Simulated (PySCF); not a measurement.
**Electron correlation in Bh⁹⁷⁺ (bohrium, charge +97)**

Starting occupation: [Ne]. All numbers are calculated (PySCF 2.14, X2C-1e with screened-nucleus spin-orbit coupling, Gaussian nucleus, in an even-tempered Gaussian basis (16 s from 27 bohr⁻², ratio 2.6; 14 p from 35 bohr⁻², ratio 2.6; 6 d from 36 bohr⁻², ratio 2.8; 3 f from 710 bohr⁻², ratio 2.8)). Frozen: 1s2; 8 electrons correlated; the 44 highest virtual spinors left out.

MP2 pair energies summed by pair of shells (mhartree):

```tsv
pair	energy	share (%)
2p1/2-2p3/2	-118.90	30.8
2p3/2-2p3/2	-108.94	28.2
2p3/2-2s1/2	-63.33	16.4
2p1/2-2s1/2	-43.39	11.2
2p1/2-2p1/2	-31.53	8.2
2s1/2-2s1/2	-20.33	5.3
```

Total MP2 correlation energy: -386.41 mhartree.

The virtual space was cut to 52 spinors, which keep -315.29 of the -386.41 mhartree of MP2 correlation.

```tsv
level	correlation energy (mhartree)
CCSD	-315.70
(T)	-0.01
CCSD(T)	-315.71
```

Diagnostics: T1 = 9.9e-06, largest double amplitude 0.001.

Cost of the coupled-cluster step: roughly 18 core-seconds, for 8 occupied and 52 virtual spinors.

Iterations:

```
Init t2, MP2 energy = -0.315289620464755
CCSD nocc = 8, nmo = 60
Init t2, MP2 energy = -0.315289620464755
Init E_corr(GCCSD) = -0.315289620464755
cycle = 1  E_corr(GCCSD) = -0.315693376743547  dE = -0.000403756279  norm(t1,t2) = 6.27797e-05
cycle = 2  E_corr(GCCSD) = -0.315703035106198  dE = -9.65836265e-06  norm(t1,t2) = 7.81648e-07
cycle = 3  E_corr(GCCSD) = -0.315703108142465  dE = -7.30362665e-08  norm(t1,t2) = 1.36799e-08
cycle = 4  E_corr(GCCSD) = -0.315703108191406  dE = -4.8941462e-11  norm(t1,t2) = 5.97907e-11
GCCSD converged
E(GCCSD) = -26183.94002146822  E_corr = -0.3157031081914063
```

The coupled-cluster values are those of the cut space; adding the MP2 remainder, -71.12 mhartree, estimates the full space.

At this charge the one-electron X2C treatment keeps the bare 1/r₁₂, with no two-electron picture change or Breit term. The effect here is smaller than on the frozen 1s shell.
